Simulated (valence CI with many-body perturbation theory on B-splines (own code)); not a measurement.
**Es⁹⁴⁺: E2, E3 decay**

Computed by configuration interaction combined with many-body perturbation theory (CI+MBPT): three valence electrons over a frozen Dirac-Fock core [He], radial functions for each j: 11 s, 11 p, 10 d, 8 f, 5 g, 2 h, with the one-electron correlation potential Σ1 (screened to all orders), the two-electron term Σ2, the three-electron term Σ3, Breit, model QED; selected single and double excitations, second order for the rest, scaled by the run's own slope (own B-spline code, finite nucleus).

The last digits are not significant, and no measured levels were compared; by estimate large intervals hold to a few tenths of a per cent, small ones and those within an open d or f shell to about a per cent.

Lines 51 to 99 of 99 in falling wavelength, among levels below 34275 eV, chosen from the decays that carry over 1 % of a level's rate. Wavelengths and rates use the calculated energies. Electric multipoles are in the length gauge, E1 and E2 with the static RPA response of the core. Weak lines are less certain than strong ones. Lines between different terms over intervals too small for the method are left out, as are lines whose strength nearly cancels. The highest levels of a list are the least certain.

Levels are named by their leading jj configuration (3d3/2^4 stands for four electrons in 3d with j = 3/2), which in mixed levels can hold well under half, so a name can repeat and another be missing. Letters in brackets count levels of one name in rising energy.

| λ vac (Å) | Upper | Lower | Type | A (s⁻¹) | Branch % |
| --- | --- | --- | --- | --- | --- |
| 0.5122 | (2s 2p3/2 3d5/2) J=9/2 | (2s 2p1/2 2p3/2) J=3/2 [a] | E3 | 1.72e+11 | 5.3 |
| 0.5119 | (2p1/2 2p3/2 3d3/2) J=5/2 [a] | (2s 2p1/2 2p3/2) J=5/2 | E2 | 1.77e+13 | 1.9 |
| 0.5116 | (2p1/2 2p3/2 3d3/2) J=7/2 | (2s 2p1/2 2p3/2) J=5/2 | E2 | 3.69e+13 | 9.4 |
| 0.5110 | (2p1/2 2p3/2 3d3/2) J=5/2 [a] | (2s 2p1/2 2p3/2) J=3/2 [a] | E2 | 3.85e+13 | 4.1 |
| 0.5109 | (2p1/2 2p3/2 3d3/2) J=3/2 [a] | (2s 2p1/2 2p3/2) J=3/2 [a] | E2 | 5.87e+13 | 2.5 |
| 0.5107 | (2p1/2 2p3/2 3d3/2) J=7/2 | (2s 2p1/2 2p3/2) J=3/2 [a] | E2 | 7.24e+12 | 1.9 |
| 0.5106 | (2p1/2 2p3/2 3d3/2) J=1/2 [a] | (2s 2p1/2 2p3/2) J=3/2 [a] | E2 | 7.26e+13 | 4.7 |
| 0.5102 | (2p1/2^2 4f7/2) J=7/2 | (2p1/2^2 2p3/2) J=3/2 | E2 | 4.03e+13 | 3.5 |
| 0.5102 | (2s 2p1/2 4f7/2) J=5/2 | (2s 2p1/2 2p3/2) J=1/2 | E2 | 2.50e+13 | 2.1 |
| 0.5101 | (2s 2p1/2 4f7/2) J=7/2 [b] | (2s 2p1/2 2p3/2) J=3/2 [b] | E2 | 2.27e+13 | 2.0 |
| 0.5077 | (2s 2p1/2 4f7/2) J=9/2 | (2s 2p1/2 2p3/2) J=5/2 | E2 | 5.19e+13 | 4.8 |
| 0.5076 | (2s 2p1/2 4f7/2) J=7/2 [b] | (2s 2p1/2 2p3/2) J=5/2 | E2 | 1.27e+13 | 1.1 |
| 0.5076 | (2s 2p1/2 4f7/2) J=7/2 [a] | (2s 2p1/2 2p3/2) J=3/2 [a] | E2 | 3.79e+13 | 3.4 |
| 0.5070 | (2s^2 4f7/2) J=7/2 | (2s^2 2p3/2) J=3/2 | E2 | 5.09e+13 | 4.7 |
| 0.5049 | (2p1/2^2 3p3/2) J=3/2 | (2s^2 2p1/2) J=1/2 | E2 | 4.23e+13 | 1.7 |
| 0.5045 | (2p1/2 2p3/2 3d5/2) J=1/2 | (2s 2p1/2 2p3/2) J=3/2 [b] | E2 | 7.05e+13 | 1.2 |
| 0.5045 | (2s 2p1/2 3d5/2) J=5/2 [b] | (2s^2 2p1/2) J=1/2 | E2 | 8.46e+13 | 1.6 |
| 0.5044 | (2p1/2^2 3d5/2) J=5/2 | (2s 2p1/2^2) J=1/2 | E2 | 8.13e+13 | 1.5 |
| 0.5042 | (2s 2p3/2 3d5/2) J=3/2 [a] | (2s^2 2p3/2) J=3/2 | E2 | 9.47e+13 | 2.1 |
| 0.5041 | (2s 2p1/2 3d5/2) J=3/2 | (2s^2 2p1/2) J=1/2 | E2 | 6.24e+13 | 1.6 |
| 0.5040 | (2p1/2 2p3/2 3p3/2) J=1/2 [b] | (2s^2 2p3/2) J=3/2 | E2 | 3.11e+13 | 1.3 |
| 0.5035 | (2s 2p3/2 3d5/2) J=1/2 | (2s^2 2p3/2) J=3/2 | E2 | 7.08e+13 | 1.5 |
| 0.5033 | (2p1/2 2p3/2 3d5/2) J=9/2 | (2s 2p1/2 2p3/2) J=5/2 | E2 | 7.38e+13 | 20.1 |
| 0.5027 | (2p1/2 2p3/2 3d5/2) J=7/2 [a] | (2s 2p1/2 2p3/2) J=3/2 [a] | E2 | 6.75e+13 | 15.0 |
| 0.5021 | (2s 2p3/2 3d5/2) J=7/2 [b] | (2s^2 2p3/2) J=3/2 | E2 | 4.86e+13 | 2.5 |
| 0.4586 | (2p1/2^2 5f5/2) J=5/2 | (2p1/2^2 2p3/2) J=3/2 | E2 | 6.51e+12 | 1.0 |
| 0.4586 | (2s 2p1/2 5f7/2) J=7/2 [a] | (2s 2p1/2 2p3/2) J=3/2 [b] | E2 | 8.69e+12 | 1.4 |
| 0.4579 | (2p1/2^2 5f7/2) J=7/2 | (2p1/2^2 2p3/2) J=3/2 | E2 | 2.75e+13 | 4.5 |
| 0.4579 | (2s 2p1/2 5f7/2) J=5/2 | (2s 2p1/2 2p3/2) J=1/2 | E2 | 1.87e+13 | 3.0 |
| 0.4579 | (2s^2 5p3/2) J=3/2 | (2s^2 2p3/2) J=3/2 | E2 | 1.72e+12 | 1.0 |
| 0.4579 | (2s 2p1/2 5f7/2) J=7/2 [b] | (2s 2p1/2 2p3/2) J=3/2 [b] | E2 | 1.58e+13 | 2.6 |
| 0.4559 | (2s 2p1/2 5f7/2) J=9/2 | (2s 2p1/2 2p3/2) J=5/2 | E2 | 2.73e+13 | 4.4 |
| 0.4558 | (2s 2p1/2 5f7/2) J=7/2 [a] | (2s 2p1/2 2p3/2) J=3/2 [a] | E2 | 1.60e+13 | 2.6 |
| 0.4553 | (2s^2 5f7/2) J=7/2 | (2s^2 2p3/2) J=3/2 | E2 | 2.74e+13 | 4.4 |
| 0.4142 | (2s 2p1/2 4p3/2) J=5/2 | (2s 2p1/2^2) J=1/2 | E2 | 4.30e+12 | 2.2 |
| 0.4125 | (2s^2 4p3/2) J=3/2 | (2s^2 2p1/2) J=1/2 | E2 | 5.35e+12 | 2.5 |
| 0.4112 | (2s 2p1/2 4f5/2) J=3/2 | (2s 2p1/2^2) J=1/2 | E2 | 3.81e+13 | 2.8 |
| 0.4112 | (2s 2p1/2 4f5/2) J=5/2 [b] | (2s 2p1/2^2) J=1/2 | E2 | 2.31e+13 | 1.5 |
| 0.4094 | (2s^2 4f5/2) J=5/2 | (2s^2 2p1/2) J=1/2 | E2 | 2.69e+13 | 1.4 |
| 0.4075 | (2s 2p1/2 4d3/2) J=5/2 | (2s^2 2p1/2) J=1/2 | E2 | 1.31e+13 | 1.5 |
| 0.4074 | (2p1/2^2 4d3/2) J=3/2 | (2s 2p1/2^2) J=1/2 | E2 | 1.74e+13 | 2.0 |
| 0.4051 | (2s 2p1/2 4d5/2) J=3/2 | (2s^2 2p1/2) J=1/2 | E2 | 2.54e+13 | 1.1 |
| 0.3774 | (2s 2p1/2 5p3/2) J=5/2 | (2s 2p1/2^2) J=1/2 | E2 | 2.17e+12 | 1.4 |
| 0.3766 | (2s 2p1/2 5f5/2) J=5/2 [a] | (2s 2p1/2^2) J=1/2 | E2 | 1.15e+13 | 1.8 |
| 0.3761 | (2s 2p1/2 5f5/2) J=5/2 [b] | (2s 2p1/2^2) J=1/2 | E2 | 1.62e+13 | 2.5 |
| 0.3761 | (2s 2p1/2 5f5/2) J=3/2 | (2s 2p1/2^2) J=1/2 | E2 | 2.79e+13 | 4.2 |
| 0.3759 | (2s^2 5p3/2) J=3/2 | (2s^2 2p1/2) J=1/2 | E2 | 2.74e+12 | 1.7 |
| 0.3747 | (2s^2 5f5/2) J=5/2 | (2s^2 2p1/2) J=1/2 | E2 | 2.26e+13 | 3.4 |
| 0.3719 | (2p1/2^2 5d3/2) J=3/2 | (2s 2p1/2^2) J=1/2 | E2 | 5.98e+12 | 1.2 |

Cost: a run of the calculation behind this took 1.7 min on one thread of Arm Neoverse V2. The host was shared with other jobs, which can slow a run.
